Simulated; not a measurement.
Reaction (redistribution): `C[SiH](O)Cl` + `CBC1[SiH2][SiH2]1` → `CB[SiH](O)Cl` + `CC1[SiH2][SiH2]1`

Calculated with an electronic-structure code (gas phase, PBE0-D4/def2-TZVP geometries, no zero-point term in ΔE). CCSD(T)/CBS is the MP2 limit (def2-TZVPP, def2-QZVPP) plus CCSD(T) − MP2 in def2-TZVPP, frozen cores. DFT in def2-TZVPP. One conformer a species, not always the lowest.

```tsv
level	ΔE (kcal/mol)
PBE0	32.9
SCS-MP2/def2-QZVPP	34.9
```

**Question.** What does CCSD(T)/CBS give? (Best estimate.)

**Answer.** The program gave: +34.4 kcal/mol. The listed levels differ from it by -1.5, 0.5 kcal/mol.

Largest T1 diagnostic among the species: 0.013.

In def2-TZVPP, CCSD(T) changes the Hartree–Fock value by +1.2 kcal/mol (the triples alone add +0.3 kcal/mol) and MP2 changes it by +3.6 kcal/mol. From PBE to PBE0 (25 % exact exchange), in def2-TZVPP and without D4, ΔE moves by +1.4 kcal/mol.

CCSD(T)/CBS has its own doubt, a few kJ/mol and more with outer-core shells, so smaller differences from it don't rank the levels.

Wall times of runs on species here: PBE0-D4/def2-TZVP vibrational analysis (2 runs), 2.5 to 3.6 min each. They ran on 2 to 4 threads of Arm Neoverse V2 (where recorded). Some shared hosts; development build.
